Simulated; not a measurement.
Relaxation path of C4H3N (drawn as NC1=C2C=C12; pre-relaxed with PBE0-D3(BJ)/def2-TZVP). Level of theory: frozen-core MP2/def2-TZVP, restricted.

```xyz
8

N     -1.7853    -0.1581     0.0299
C     -0.5567    -0.4741    -0.2270
C      1.9537     0.1497     0.1907
C      0.6436     0.0054    -0.2519
C      1.7957     0.5733    -1.0628
H     -2.0648     0.7648     0.3392
H     -2.5274    -0.8285    -0.0937
H      2.5413    -0.0324     1.0755
```
Charge 0, spin multiplicity 1.

Energy above the end point at the optimiser's evaluations (trial steps that it rejected included):

(evaluation, kcal/mol): (1, 2.70); (3, 2.34); (4, 1.76); (6, 3.01); (7, 0.62); (9, 0.15); (10, 0.07); (12, 0.01); (13, 0.00); (15, 0.00); (16, 0.00); (18, 0.00)

Distances along the way (Å):

```tsv
evaluation	C2–C5
1	2.71
4	2.76
7	2.75
11	2.74
14	2.75
18	2.75
```

Outcome: it keeps the bonding that the shown geometry already has, which is not the intended one, SMILES [NH2+]=C=C1[C-]=C1; minimum (Cs). Another start of this set ends 91.2 kcal/mol lower at this level (CC#CC#N; C3v).
